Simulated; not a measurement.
An input meant for Al(PH3)F3 (AlPH3F3) (charge 0, singlet).

```yaml
crystal:
  periodic: [false, false, false]
  atoms:
    - {symbol: Al, position_ang: [-0.004511, 0.010147, -1.400949]}
    - {symbol: P, position_ang: [0.002910, -0.006148, 1.096930]}
    - {symbol: H, position_ang: [0.690655, 1.032860, 1.769328]}
    - {symbol: H, position_ang: [0.568014, -1.128087, 1.750055]}
    - {symbol: H, position_ang: [-1.242229, 0.058329, 1.767831]}
    - {symbol: F, position_ang: [1.638428, -0.033151, -1.664140]}
    - {symbol: F, position_ang: [-0.788328, 1.456241, -1.655078]}
    - {symbol: F, position_ang: [-0.864941, -1.390182, -1.663976]}
basis:
  gaussian: {orbitals: def2-TZVP}
hamiltonian: {xc: {name: M06-2X}}
scf: {omitted_lower_state_checks: [starts]}
```

```sh
$ dft run in.yaml --threads 4 --pin off --events-out ev --progress --plain --max-ram 3916MiB
```

It prints (some lines left out):

```
Error: YAML parse error: error: line 14 column 19: hamiltonian.xc: no functional is named "M06-2X"; the names, which are not case-sensitive, are SVWN5, SPW92, PBE, PBE0, PBEsol, revPBE, revPBE0, RPBE, rPW86-PBE, HSE06, wPBEh, LC-wPBE, HISS, HF, BLYP, B3LYP, B3LYP5, BHLYP, CAM-B3LYP, r2SCAN, r2SCANh, r2SCAN0, r2SCAN50, B97, wB97, wB97X, wB97X-V, B97M-V, wB97M-V, B2PLYP, B2GP-PLYP, PBE0-DH, PBE-QIDH
12 | basis:
13 |   gaussian: {orbitals: def2-TZVP}
14 | hamiltonian: {xc: {name: M06-2X}}
15 | scf: {omitted_lower_state_checks: [starts]}
```

In this input the method's name isn't one that the program takes here. The program refused the input.

Cost: the calculation behind this (8 atoms in its input) lasted 0.05 s of wall time on 4 threads of Arm Neoverse V2. The host was shared with other jobs. The program was a development build.
